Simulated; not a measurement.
C₃H₆B₂. Charge 0, multiplicity 1. The bonds changed during the relaxation, so this is another structure than the one it started from. The structure was optimised at the PBE0-D4/def2-TZVP level.

```xyz
11

B    -0.134    0.701    1.986
C    -0.056    0.085    0.628
C     0.501   -0.836   -0.210
C    -0.244   -0.750   -1.508
B    -0.240    0.647   -0.787
H    -0.861    0.234    2.814
H     0.448    1.719    2.221
H     1.452   -1.347   -0.058
H    -1.181   -1.300   -1.489
H     0.306   -0.904   -2.436
H     0.008    1.751   -1.161
```

(1) What is the dipole moment at PBE/def2-TZVPP? (Best estimate.)

(2) And with r2SCAN, B3LYP, ωB97M-V? (Best estimate.)

(3) Give the Mulliken charges with PBE, B3LYP, r2SCAN in def2-TZVPP. (An estimate is asked.)

Answers

(1) The calculation gave: 1.35 D, with components (0.62, -1.08, -0.51) D in this frame, pointing from negative to positive charge.

(2) The program gave: r2SCAN 1.31 D, B3LYP 1.26 D, ωB97M-V 1.27 D.

(3) The calculation gave: 
```json
{"atom": "B1", "PBE": "-0.10", "B3LYP": "-0.12", "r2SCAN": "-0.05"}
{"atom": "C2", "PBE": "0.08", "B3LYP": "0.05", "r2SCAN": "0.00"}
{"atom": "C3", "PBE": "-0.13", "B3LYP": "-0.14", "r2SCAN": "-0.09"}
{"atom": "C4", "PBE": "-0.17", "B3LYP": "-0.21", "r2SCAN": "-0.14"}
{"atom": "B5", "PBE": "-0.02", "B3LYP": "0.00", "r2SCAN": "0.04"}
{"atom": "H6", "PBE": "0.03", "B3LYP": "0.04", "r2SCAN": "0.01"}
{"atom": "H7", "PBE": "0.03", "B3LYP": "0.04", "r2SCAN": "0.01"}
{"atom": "H8", "PBE": "0.10", "B3LYP": "0.12", "r2SCAN": "0.07"}
{"atom": "H9", "PBE": "0.11", "B3LYP": "0.11", "r2SCAN": "0.08"}
{"atom": "H10", "PBE": "0.07", "B3LYP": "0.08", "r2SCAN": "0.05"}
{"atom": "H11", "PBE": "0.01", "B3LYP": "0.03", "r2SCAN": "0.01"}
```

B3LYP here is the variant with VWN-RPA as its local correlation; programs differ in this.

Wall times of runs on this molecule (11 atoms): PBE0-D4/def2-TZVPP single point, 3.9 s; B97M-V/def2-TZVPP single point, 15 s; wB97M-V/def2-TZVPP single point, 16 s; PBE0-D4/def2-TZVP relaxation, 45 s; PBE0-D4/def2-TZVP vibrational analysis, 4.1 min. They ran on 2 threads of Arm Neoverse V1. The hosts were shared, so the times are rough. The program was a development build.
